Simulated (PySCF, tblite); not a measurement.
C7H13P.
Cartesian coordinates in Å at the GFN2-xTB level; atoms count from 1:
```xyz
21
C7H13P angstrom
C      3.6898   -0.6799    1.4144
C      2.7179   -0.7694    0.7205
C      1.5347   -0.8491   -0.0993
P      0.0578   -0.1652    0.8374
C      0.6557    1.5855    0.9208
C     -1.1169   -0.0009   -0.6245
C     -1.5735   -1.3814   -1.0862
C     -2.3237    0.8357   -0.2110
H      4.5497   -0.6160    2.0114
H      1.3364   -1.8968   -0.3422
H      1.6814   -0.2829   -1.0258
H      1.5960    1.5905    1.4701
H      0.8138    2.0039   -0.0733
H     -0.0634    2.1945    1.4644
H     -0.5916    0.5041   -1.4466
H     -2.3038   -1.2882   -1.8893
H     -2.0393   -1.9168   -0.2607
H     -0.7406   -1.9760   -1.4554
H     -2.0265    1.8408    0.0796
H     -3.0306    0.9143   -1.0363
H     -2.8322    0.3702    0.6316
```

The calculation used PBE0/pcSseg-1 in PySCF (dipole) on a GFN2-xTB geometry, gas phase.

Take the most abundant isotopes and a rigid rotor. The values belong to one conformer with, in the numbering `[CH:1]#[C:2][CH2:3][P:4]([CH3:5])[CH:6]([CH3:7])[CH3:8]`, C2–C3–P4–C5 66°, C3–P4–C6–C7 72°.

Problem. What are A, B and C (GHz)?

Solution. Ia = 151.54, Ib = 515.75, Ic = 618.85 u·Å²; 505379 MHz·u·Å²/I gives 3335, 979.9 and 816.6 MHz, that is A = 3.3349, B = 0.9799, C = 0.8166 GHz.

Problem. Classify the top.

Solution. An asymmetric top: κ = (2 × 979.9 − 3335 − 816.6)/(3335 − 816.6) = -0.87.

Problem. What does the inertial defect say?

Solution. Not planar: Δ = Ic − Ia − Ib = -48.44 u·Å². For a rigid frame Δ = −2 Σ m c², so Σ m c² = 24.22 u·Å² lies off the ab plane: 9.47 from hydrogen and 14.75 from heavier atoms. The atom farthest from that plane is 1.47 Å away.

Problem. Give the other two planar moments, Paa and Pbb, and the rms extents of the mass along the axes.

Solution. Paa = Σ m a² = (Ib + Ic − Ia)/2 = 491.53 and Pbb = Σ m b² = (Ia + Ic − Ib)/2 = 127.33 u·Å². With the mass M = 128.08 u, the rms extents √(P/M) along a, b and c are 1.96, 1.00, 0.43 Å.

Problem. List the rotational levels J(Ka,Kc) to J = 4 (cm⁻¹).

Solution. Above 0(0,0):
J = 1: 1(0,1) 0.0599, 1(1,1) 0.1385, 1(1,0) 0.1439
J = 2: 2(0,2) 0.1795, 2(1,2) 0.2529, 2(1,1) 0.2692, 2(2,1) 0.5049, 2(2,0) 0.5052
J = 3: 3(0,3) 0.3582, 3(1,3) 0.4243, 3(1,2) 0.4570, 3(2,2) 0.6847, 3(2,1) 0.6860, 3(3,1) 1.0912, 3(3,0) 1.0912
J = 4: 4(0,4) 0.5952, 4(1,4) 0.6526, 4(1,3) 0.7070, 4(2,3) 0.9242, 4(2,2) 0.9282, 4(3,2) 1.3314, 4(3,1) 1.3315, 4(4,1) 1.8999, 4(4,0) 1.8999
The levels of one J sum to (2J + 1)J(J + 1)(A + B + C)/3.

Problem. Which types of transition are allowed, and where do some lines up to J = 4 fall?

Solution. The dipole components are |μa| = 0.95 D, |μb| = 0.10 D, |μc| = 1.26 D. Intensities carry the squares of the components, which stand as 0.57 : 0.01 : 1.00 (a : b : c). Some lines, for components of 0.1 D or more:

```csv
type,branch,"J(Ka,Kc)",MHz,lower level (cm⁻¹)
a,Q,"4(1,3) ← 4(1,4)",1631,0.653
a,R,"3(2,2) ← 2(2,1)",5390,0.505
b,Q,"2(2,0) ← 2(1,1)",7073,0.269
a,R,"4(0,4) ← 3(0,3)",7105,0.358
a,R,"4(3,2) ← 3(3,1)",7202,1.091
a,R,"4(1,3) ← 3(1,2)",7495,0.457
c,R,"3(1,2) ← 2(0,2)",8319,0.180
c,R,"2(2,1) ← 1(1,1)",10984,0.138
c,Q,"4(3,2) ← 4(2,2)",12088,0.928
b,Q,"4(3,2) ← 4(2,3)",12210,0.924
b,Q,"4(4,0) ← 4(3,1)",17040,1.331
c,R,"4(3,2) ← 3(2,2)",19390,0.685
b,R,"4(4,1) ← 3(3,0)",24243,1.091
```

Problem. Estimate the classical rotational partition function at 10 K, 50 K and 100 K.

Solution. Point group C1, symmetry number σ = 1; q = (√π/σ)·√((kT/h)³/(ABC)), k/h = 20836.6 MHz/K: 3260 at 10 K, 36500 at 50 K, 103000 at 100 K.

Its GFN2-xTB frequencies are all real (lowest 52 cm⁻¹). These are rigid-rotor constants of the computed structure; measured ground-state constants (B0) also hold zero-point vibration. A rigid rotor knows nothing of internal rotation, which can split or shift real lines.

Wall time with 21 atoms in the input: PBE0/pcSseg-1 NMR shielding in PySCF, 39 s, on one thread of Intel Xeon Platinum 8375C. The hosts were shared with other jobs.
